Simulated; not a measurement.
Effect of the nuclear size on the einsteinium ion Es2+, [Rn] 5f11. Method: Dirac Kohn-Sham, relativistic LDA (MacDonald-Vosko exchange, VWN5 correlation), spin-unpolarised, spherical densities, finite nucleus; open shells fill j = l - 1/2 first; Fermi nuclear charge, rms radius 5.85 fm; computed with a radial shooting solver on a logarithmic mesh with Libxc functionals. The rms radius is varied about that value; shifts are against it.

| rms radius (fm) | total energy shift (eV) | density at nucleus (e/bohr^3) | 1s1/2 shift (meV) | 2s1/2 shift (meV) | 5p1/2 shift (meV) | 6s1/2 shift (meV) | 6p1/2 shift (meV) | 5f7/2 shift (meV) | 7s1/2 (empty) shift (meV) |
|---|---|---|---|---|---|---|---|---|---|
| 4.9261 | -209 | 1.233e+07 | -78400 | -14300 | -23.6 | -51.6 | -3.89 | 3.07 | -7.27 |
| 5.4 | -103 | 1.159e+07 | -38800 | -7060 | -11.7 | -25.5 | -1.93 | 1.52 | -3.59 |
| 5.8505 | 0 | 1.098e+07 | 0.000 | 0.000 | 0.000 | 0.000 | 0.000 | 0.000 | 0.000 |
| 6.0728 | 51.9 | 1.071e+07 | 19500 | 3550 | 5.91 | 12.8 | 0.973 | -0.765 | 1.81 |
| 6.6345 | 186 | 1.009e+07 | 69800 | 12700 | 21.2 | 45.9 | 3.49 | -2.74 | 6.46 |

Slopes of the eigenvalues against <r^2> in GHz/fm^2, as finite differences over the two radii next to the reference (eigenvalue slopes, not the field-shift constants of lines): 1s1/2 1830000, 2s1/2 332000, 5p1/2 552, 6s1/2 1200, 6p1/2 90.9, 5f7/2 -71.6, 7s1/2 (empty) 169.

Cost: 5 timed runs behind this took 0.23 s of wall time each, on one thread (processor not recorded).
